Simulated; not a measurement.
Results of a calculation; reference values are marked as such.
All-electron atom: Am IV in [Rn] 5f5 6f1 (not the ground configuration). Code: a radial shooting solver on a logarithmic mesh with Libxc functionals. Model: Dirac Kohn-Sham, PBE, spin-unpolarised, spherical densities, finite nucleus; open shells fill j = l - 1/2 first; Fermi nuclear charge, rms radius 5.9048 fm.

Spin-orbit splittings of the eigenvalues, e(l+1/2) - e(l-1/2), with zeta = 2 splitting/(2l+1) and mean radii in bohr:

shell  occ.  splitting (eV)  zeta (eV)  <r> j=l-1/2  <r> j=l+1/2
2p        6            4494       2996      0.04333      0.05398
3p        6            1044      696.1       0.1314       0.1505
3d       10           208.0      83.21       0.1295       0.1351
4p        6           276.7      184.4       0.3015       0.3387
4d       10           50.36      20.14       0.3341       0.3451
4f       14           13.49      3.853       0.3313       0.3366
5p        6           68.16      45.44       0.6489       0.7279
5d       10           10.22      4.090       0.8055       0.8327
5f        5           1.367     0.3906        1.181        1.208
6p        6           12.13      8.087        1.491        1.697
6f        1         0.07623    0.02178        4.504        4.546

The run behind this took 0.19 s (wall time) on one thread (processor not recorded).
